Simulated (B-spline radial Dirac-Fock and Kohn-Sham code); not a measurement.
# The L3 (2p3/2) hole of mendelevium ions: width and yield against charge

Method: a relativistic independent-particle model: LDA orbitals of the hole state, radiative multipoles to third order, Auger rates from the Coulomb interaction with a continuum orbital, Dirac-Fock energies. Computed with a radial B-spline solver. Tabulated ground configurations, configuration averages; single configurations, so decays that open only by mixing (as 1s 2s² with 1s 2p² in Be-like ions) are missing and such tiny yields are far too low.

```csv
ion,configuration,radiative (eV),non-radiative (eV),yield
Md,[Rn] 5f13 7s2,5.53,5.10,0.520
Md⁺,[Rn] 5f13 7s1,5.53,5.10,0.520
Md²⁺,[Rn] 5f13,5.53,5.10,0.520
Md³⁺,[Rn] 5f12,5.53,5.11,0.520
Md⁴⁺,[Rn] 5f11,5.53,5.11,0.520
Md⁵⁺,[Rn] 5f10,5.53,5.11,0.520
Md⁶⁺,[Rn] 5f9,5.53,5.12,0.519
Md⁷⁺,[Rn] 5f8,5.53,5.12,0.519
```
